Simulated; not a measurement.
Question: Valence configurations of the fermium ion Fm3+ (all share [Rn]). All-electron calculation, scalar-relativistic Kohn-Sham, SCAN, spin-polarised, spherical densities, finite nucleus; open shells are filled with parallel spins first (spin-orbit coupling, left out, can overturn this in heavy ions); meta-GGA in the generalised Kohn-Sham scheme; Fermi nuclear charge, rms radius 5.89 fm (estimated from 0.836 A^(1/3) + 0.57 fm). Program: a radial shooting solver on a logarithmic mesh with Libxc functionals. Order these by energy: 5f10 6d1; 5f11; 5f9.5 6d0.5 7s0.5 7p0.5; 5f9.5 6d0.5 7p1; 5f9 7p2; 5f10.5 6d0.5; 5f10 7p1; 5f10.5 7p0.5.

Answer: From the lowest, in eV above it: 5f11 0.000; 5f10.5 6d0.5 5.321; 5f10.5 7p0.5 9.152; 5f10 6d1 11.125; 5f10 7p1 19.435; 5f9.5 6d0.5 7s0.5 7p0.5 22.284; 5f9.5 6d0.5 7p1 26.437; 5f9 7p2 44.103. NIST lists [Rn] 5f11 as the ground configuration; this level of theory agrees among the configurations tried. The energies are those of spherical high-spin densities, not of single terms. No valid solution was reached for [Rn] 5f10 7s1; [Rn] 5f10.5 7s0.5.

Timing: 10 timed runs behind this (2 unconverged or failed) lasted 0.3 to 0.42 s of wall time each (median 0.35 s), on one thread (processor not recorded).
